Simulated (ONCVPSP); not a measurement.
## Cr: ONCV pseudisation with LDA (Perdew-Wang 92), scalar-relativistic reference atom.

ONCVPSP 4.0.1 was run on this input:

```
# ATOM AND REFERENCE CONFIGURATION
# atsym  z   nc   nv     iexc    psfile
  Cr 24.00    3    5  -001012      upf
#
#   n    l    f
    1    0    2.00
    2    0    2.00
    2    1    6.00
    3    0    2.00
    3    1    6.00
    3    2    5.00
    4    0    0.75
    4    1    0.25
#
# PSEUDOPOTENTIAL AND OPTIMIZATION
# lmax
    2
#
#   l,   rc,      ep,       ncon, nbas, qcut
    0    1.70    0.00    3    7    5.90
    1    1.45    0.00    4    9   10.00
    2    2.25    0.00    3    8    6.00
#
# LOCAL POTENTIAL
# lloc, lpopt,  rc(5),   dvloc0
    4    5    1.20    0.00
#
# VANDERBILT-KLEINMAN-BYLANDER PROJECTORs
# l, nproj, debl
    0    2    0.50
    1    3    3.00
    2    2    1.70
#
# MODEL CORE CHARGE
# icmod, fcfact, rcfact
    3    2.50    1.60
#
# LOG DERIVATIVE ANALYSIS
# epsh1, epsh2, depsh
   -4.00    5.00    0.02
#
# OUTPUT GRID
# rlmax, drl
    6.00    0.01
#
# TEST CONFIGURATIONS
# ncnf
    4
# nvcnf
#   n    l    f
    5
    3    0    2.00
    3    1    6.00
    3    2    5.00
    4    0    1.00
    4    1    0.00
#
    5
    3    0    2.00
    3    1    6.00
    3    2    5.00
    4    0    0.00
    4    1    0.00
#
    5
    3    0    2.00
    3    1    6.00
    3    2    4.00
    4    0    0.00
    4    1    0.00
#
    5
    3    0    2.00
    3    1    6.00
    3    2    4.00
    4    0    2.00
    4    1    0.00
#
```

Command:

```bash
oncvpsp.x < Cr.dat > Cr.out
```

Output (shortened: citation, most of the input echo, consistency checks and plot data are left out):

```
ONCVPSP  (Optimized Norm-Conservinng Vanderbilt PSeudopotential)
scalar-relativistic version 4.0.1

#   n    l    f        energy (Ha)
    1    0    2.00    -2.1561115E+02
    2    0    2.00    -2.4467921E+01
    2    1    6.00    -2.0603084E+01
    3    0    2.00    -2.7169555E+00
    3    1    6.00    -1.6803424E+00
    3    2    5.00    -1.2832510E-01
    4    0    0.75    -1.6376744E-01
    4    1    0.25    -4.8114167E-02

Reference configufation results
  iterations    33
  all-electron total energy (Ha)   -1.04845250D+03

Begin loop to  construct optimized pseudo wave functions
and semi-local pseudopoentials for all angular momenta

Calculating optimized projector #   1

 for l=   0

    Fraction of norm inside rc  0.974296
    Optimizing pswf for qcut=   5.90 a_B^-1,  ecut=  17.40 Ha
    Residual kinetic energy error=  1.18D-06 Ha

    Energy error per electron        Cutoff
         Ha          eV             Ha
         0.01000     0.27211        7.75
         0.00100     0.02721       10.25
         0.00010     0.00272       12.44
         0.00001     0.00027       14.20

Calculating optimized projector #   2

 for l=   0

    Fraction of norm inside rc  0.061389
    Optimizing pswf for qcut=   5.90 a_B^-1,  ecut=  17.40 Ha
    Residual kinetic energy error=  9.58D-06 Ha

    Energy error per electron        Cutoff
         Ha          eV             Ha
         0.01000     0.27211        5.21
         0.00100     0.02721        7.64
         0.00010     0.00272        9.66
         0.00001     0.00027       17.30

   Wellstate for l =  1  n =  6
     eigenvalue =   2.9519
     asymptotic potential =   3.4519
     half-point radius =  3.7107

Calculating optimized projector #   1

 for l=   1

    Fraction of norm inside rc  0.883744
    Optimizing pswf for qcut=   9.99 a_B^-1,  ecut=  49.95 Ha
    Residual kinetic energy error=  1.12D-08 Ha

    Energy error per electron        Cutoff
         Ha          eV             Ha
         0.01000     0.27211       21.10
         0.00100     0.02721       27.77
         0.00010     0.00272       33.60
         0.00001     0.00027       38.82

Calculating optimized projector #   2

 for l=   1

    Fraction of norm inside rc  0.013773
    Optimizing pswf for qcut=   9.99 a_B^-1,  ecut=  49.95 Ha
    Residual kinetic energy error=  1.02D-09 Ha

    Energy error per electron        Cutoff
         Ha          eV             Ha
         0.01000     0.27211       10.84
         0.00100     0.02721       18.26
         0.00010     0.00272       25.22
         0.00001     0.00027       31.15

Calculating optimized projector #   3

 for l=   1

    Fraction of norm inside rc  0.068884
    Optimizing pswf for qcut=   9.99 a_B^-1,  ecut=  49.95 Ha
    Residual kinetic energy error=  6.76D-08 Ha

    Energy error per electron        Cutoff
         Ha          eV             Ha
         0.01000     0.27211       18.11
         0.00100     0.02721       24.91
         0.00010     0.00272       30.51
         0.00001     0.00027       35.34

   Wellstate for l =  2  n =  5
     eigenvalue =   1.5717
     asymptotic potential =   2.0717
     half-point radius =  4.1746

Calculating optimized projector #   1

 for l=   2

    Fraction of norm inside rc  0.829853
    Optimizing pswf for qcut=   5.99 a_B^-1,  ecut=  17.96 Ha
    Residual kinetic energy error=  5.38D-05 Ha

    Energy error per electron        Cutoff
         Ha          eV             Ha
         0.01000     0.27211       12.95
         0.00100     0.02721       15.37
         0.00010     0.00272       17.39
         0.00001     0.00027       54.21

Calculating optimized projector #   2

 for l=   2

    Fraction of norm inside rc  0.252301
    Optimizing pswf for qcut=   5.99 a_B^-1,  ecut=  17.96 Ha
    Residual kinetic energy error=  9.59D-04 Ha

    Energy error per electron        Cutoff
         Ha          eV             Ha
         0.01000     0.27211       15.09
         0.00100     0.02721       17.91
         0.00010     0.00272       60.97
         0.00001     0.00027      102.97

Construct Vanderbilt / Kleinmman-Bylander projectors

B matrix Hermiticity error, ll=   0
   1   2    1.8488E-04

  Orthonormal projector coefficients  5.1004E+00  8.4513E-01

B matrix Hermiticity error, ll=   1
   1   2    6.9313E-05
   1   3    3.7908E-04
   2   3   -4.7596E-05

  Orthonormal projector coefficients  2.5725E+00  2.4953E-01 -2.2723E-01

B matrix Hermiticity error, ll=   2
   1   2   -9.7289E-05

  Orthonormal projector coefficients -2.7133E+00 -1.5584E+00

Model core correction analysis
  based on d2Exc/dn_idn_j

d2excae - all-electron derivatives

   -3.940859D-02   -3.651637D-02   -2.362209D-02   -2.140915D-03
   -7.759144D-04
   -3.651657D-02   -3.473147D-02   -2.340907D-02   -2.723111D-03
   -9.338419D-04
   -2.362251D-02   -2.340933D-02   -2.102152D-02   -1.022508D-02
   -5.212600D-03
   -2.140897D-03   -2.722942D-03   -1.021963D-02   -3.102642D-02
   -2.503887D-02
   -7.759319D-04   -9.338375D-04   -5.204051D-03   -2.497656D-02
   -3.586912D-02

d2excps - pseudofunction derivatives with no core correction

   -5.375089D-02   -4.291992D-02   -1.782634D-02   -3.075288D-03
   -1.015490D-03
   -4.292115D-02   -4.015583D-02   -2.062715D-02   -2.960311D-03
   -1.080129D-03
   -1.782644D-02   -2.062720D-02   -2.410336D-02   -1.016646D-02
   -5.133424D-03
   -3.075616D-03   -2.960176D-03   -1.016107D-02   -3.099948D-02
   -2.503146D-02
   -1.015563D-03   -1.080142D-03   -5.124885D-03   -2.496913D-02
   -3.587070D-02

rms 2nd derivative error    4.056347E-03

rmatch, rhocmatch    0.4766   24.1780

Teter function model core charge with specified parameters

d2excps - pseudofunction derivatives with core correction

   -4.163431D-02   -3.683904D-02   -1.722245D-02   -2.340301D-03
   -8.458273D-04
   -3.683910D-02   -3.613926D-02   -2.011250D-02   -2.621945D-03
   -9.727937D-04
   -1.722241D-02   -2.011247D-02   -2.399642D-02   -1.013866D-02
   -5.121144D-03
   -2.340291D-03   -2.621774D-03   -1.013326D-02   -3.095373D-02
   -2.502179D-02
   -8.458465D-04   -9.727923D-04   -5.112604D-03   -2.495946D-02
   -3.586778D-02

rms 2nd derivative error    2.189042E-03

Pseudoatom total energy  -83.412199

Diagnostic tests using Vanderbilt-Kleinman-Bylander pseudopotentials
  1 or more projectors used as specified by nproj input data

   l    rcore       rmatch      e in        delta e   norm test  slope test

   0   1.7042775   1.7560230  -2.7169555   0.0000071   1.0001604   1.0001446
   0   1.7042775   1.7560230  -0.1637674   0.0000056   1.0000490   1.0000032

   1   1.4500896   1.4941174  -1.6803424  -0.0000012   1.0001268   1.0001372
   1   1.4500896   1.4941174  -0.0481142   0.0000017   1.0000599   1.0000484
   1   1.4500896   1.4941174   2.9518858   0.0001240   1.0002679   1.0002679

   2   2.2575917   2.3261371  -0.1283251  -0.0000528   0.9999124   0.9997307
   2   2.2575917   2.3261371   1.5716749  -0.0003212   1.0000979   1.0000979

 Testing for bound ghosts
   n   l    E NL Schr. Eq   E Basis Diag.   E Cutoff

   1   0       -2.716948       -2.716952     65.65
   2   0       -0.163762       -0.103274     65.65

   2   1       -1.680344       -1.680307    238.22
   3   1       -0.048112        0.208337    238.22

   3   2       -0.128378       -0.127418     67.64

 Testing for highly-localized positive-energy ghosts
       l    <radius>/rc     E Basis Diag.   E Cutoff

Test configuration 0

   n   l     f        eae           eps        diff
   1   0  2.0000 -215.61115025
   2   0  2.0000  -24.46792099
   2   1  6.0000  -20.60308362
   3   0  2.0000   -2.71695553   -2.71694839    7.14D-06
   3   1  6.0000   -1.68034238   -1.68034355   -1.17D-06
   3   2  5.0000   -0.12832510   -0.12837792   -5.28D-05
   4   0  0.7500   -0.16376744   -0.16376182    5.62D-06
   4   1  0.2500   -0.04811417   -0.04811242    1.75D-06

    Total energies and differences
      AE_ref= -1.04845250D+03  AE_tst= -1.04845250D+03  dif=  0.00D+00
      PS_ref= -8.34121991D+01  PS_tst= -8.34121991D+01  dif=  4.25D-12
      PSP excitation error= -4.25D-12

Test configuration 1

   n   l     f        eae           eps        diff
   1   0  2.0000 -215.59744222
   2   0  2.0000  -24.45533960
   2   1  6.0000  -20.59041832
   3   0  2.0000   -2.70327965   -2.70283899    4.41D-04
   3   1  6.0000   -1.66653405   -1.66633812    1.96D-04
   3   2  5.0000   -0.11498418   -0.11486378    1.20D-04
   4   0  1.0000   -0.15403243   -0.15415244   -1.20D-04

    Total energies and differences
      AE_ref= -1.04845250D+03  AE_tst= -1.04848122D+03  dif= -2.87D-02
      PS_ref= -8.34121991D+01  PS_tst= -8.34409350D+01  dif= -2.87D-02
      PSP excitation error=  7.42D-06

Test configuration 2

   n   l     f        eae           eps        diff
   1   0  2.0000 -215.85898812
   2   0  2.0000  -24.70715512
   2   1  6.0000  -20.84311715
   3   0  2.0000   -2.96327971   -2.96623410   -2.95D-03
   3   1  6.0000   -1.92781864   -1.92942890   -1.61D-03
   3   2  5.0000   -0.37339174   -0.37524965   -1.86D-03

    Total energies and differences
      AE_ref= -1.04845250D+03  AE_tst= -1.04821909D+03  dif=  2.33D-01
      PS_ref= -8.34121991D+01  PS_tst= -8.31792319D+01  dif=  2.33D-01
      PSP excitation error=  4.43D-04

Test configuration 3

psatom: WARNING lschvkbb convergence error n,l,iter=   3   1   4
ea(ii),et,emin,emax -5.229783E-02 -5.752761E-02 -5.752761E-02 -5.752761E-02
run_config: WARNING for fully non-local PS atom, stg. 1
 WARNING no output for configuration 4

Test configuration 4

   n   l     f        eae           eps        diff
   1   0  2.0000 -215.74088519
   2   0  2.0000  -24.62027986
   2   1  6.0000  -20.75323141
   3   0  2.0000   -2.84900358   -2.83518844    1.38D-02
   3   1  6.0000   -1.80717414   -1.79707849    1.01D-02
   3   2  4.0000   -0.22868578   -0.21712135    1.16D-02
   4   0  2.0000   -0.18641575   -0.18785140   -1.44D-03

    Total energies and differences
      AE_ref= -1.04845250D+03  AE_tst= -1.04848308D+03  dif= -3.06D-02
      PS_ref= -8.34121991D+01  PS_tst= -8.34481737D+01  dif= -3.60D-02
      PSP excitation error=  5.39D-03
```

The run took about 5.8 s on one core of a shared server CPU.
